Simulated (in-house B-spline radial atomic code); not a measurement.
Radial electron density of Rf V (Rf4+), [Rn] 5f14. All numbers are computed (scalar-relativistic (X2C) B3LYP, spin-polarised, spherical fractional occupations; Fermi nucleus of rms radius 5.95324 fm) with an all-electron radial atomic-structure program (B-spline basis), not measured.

One-electron X2C: radii and densities carry no picture-change correction, so inner-shell <1/r> comes out high (for 1s by about 2 % at Z = 33, 5 % at 54, 10 % at 75, 30 % at 118) and <r> low.

Columns: r (bohr), 4πr²n(r) (electrons per bohr), bar.

```
0.000192    14.38 ###
0.000239    18.47 ####
0.000296    23.31 #####
0.000368    29.27 ######
0.000456    36.34 #######
0.000567    44.91 #########
0.000703    54.93 ###########
0.000873     66.7 ##############
 0.00108    79.95 ################
 0.00135    95.52 ####################
 0.00167    111.6 #######################
 0.00207    128.5 ###########################
 0.00257    145.1 ##############################
 0.00319    159.7 #################################
 0.00396    170.5 ###################################
 0.00492    175.6 ####################################
 0.00611    173.6 ####################################
 0.00758    164.5 ##################################
 0.00941      151 ###############################
  0.0117    138.6 #############################
  0.0145    135.2 ############################
   0.018    146.7 ##############################
  0.0223    172.2 ####################################
  0.0277    200.7 #########################################
  0.0344    213.3 ############################################
  0.0427    199.6 #########################################
   0.053    173.8 ####################################
  0.0658    167.5 ###################################
  0.0817    191.5 ########################################
   0.101    209.1 ###########################################
   0.126    182.4 ######################################
   0.156    142.4 #############################
   0.194    142.5 #############################
   0.241    158.7 #################################
   0.299    130.1 ###########################
   0.371    78.83 ################
    0.46    58.88 ############
   0.571    59.45 ############
   0.709    50.19 ##########
    0.88    34.64 #######
    1.09    22.82 #####
    1.36    13.65 ###
    1.68    6.676 #
    2.09    2.247 
    2.59   0.5005 
    3.22  0.06365 
       4 0.004082 
    4.96 0.0001178
```

On this grid the curve has 5 maxima, near 0.00492, 0.0344, 0.101, 0.241, 0.571 bohr.

The 5f up radial function P(r) = rR(r), positive near the nucleus:

```csv
r (bohr),P
0.0145,0.00125
0.0223,0.00536
0.0344,0.02136
0.053,0.07453
0.0817,0.2141
0.126,0.4585
0.194,0.6136
0.299,0.2558
0.46,-0.6064
0.709,-1.128
1.09,-0.8774
1.68,-0.3922
2.59,-0.09766
4,-0.009782
```

Timing: the calculation behind this took 0.7 s on one thread (processor not recorded).
